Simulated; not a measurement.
Values are calculated unless marked as measured or tabulated.
Species: the flerovium ion Fl33+. Configuration: [Xe] 4f14 5d10 5f(5/2: 3, 7/2: 0) (not the ground configuration). Code: a radial shooting solver on a logarithmic mesh with Libxc functionals. Model: Dirac Kohn-Sham, PBE, spin-unpolarised, spherical densities, finite nucleus; Fermi nuclear charge, rms radius 6.1 fm (estimated from 0.836 A^(1/3) + 0.57 fm).

Radial electron density D(r) = 4 pi r^2 rho(r):

```
   r/bohr * D(r) (the largest magnitude, 236, reaches the edge; | marks zero)
 0.000973 |                  *
 0.001115 |                    *
 0.001267 |                       *
 0.001452 |                          *
  0.00165 |                             *
  0.00189 |                                *
 0.002148 |                                   *
 0.002461 |                                      *
 0.002797 |                                         *
 0.003205 |                                            *
 0.003642 |                                              *
 0.004173 |                                               *
 0.004743 |                                                *
 0.005434 |                                                *
 0.006176 |                                                *
 0.007075 |                                               *
 0.008042 |                                             *
 0.009213 |                                           *
  0.01047 |                                         *
    0.012 |                                        *
  0.01363 |                                        *
  0.01562 |                                         *
  0.01775 |                                           *
  0.02034 |                                              *
  0.02312 |                                                  *
  0.02649 |                                                    *
   0.0301 |                                                     *
  0.03449 |                                                    *
   0.0392 |                                                 *
  0.04491 |                                              *
  0.05104 |                                            *
  0.05848 |                                             *
  0.06646 |                                                *
  0.07614 |                                                    *
  0.08654 |                                                      *
  0.09915 |                                                    *
   0.1127 |                                              *
   0.1291 |                                       *
   0.1467 |                                     *
   0.1681 |                                      *
   0.1911 |                                         *
   0.2189 |                                         *
   0.2488 |                                     *
    0.285 |                            *
    0.324 |                    *
   0.3712 |                *
   0.4218 |               *
   0.4833 |              *
   0.5493 |            *
   0.6293 |        *
   0.7153 |    *
   0.8195 | *
   0.9314 |*
    1.067 *
    1.213 *
    1.389 *
    1.579 *
    1.809 *
```

D(r) has 4 maxima, at r = 0.00526, 0.0299, 0.0865, 0.207 bohr, and minima at 0.0131, 0.0523, 0.149 bohr, inside which lie 2.29, 10.49, 30.07 electrons.

Time and hardware: the run behind this needed 0.13 s of wall time on one thread (processor not recorded).
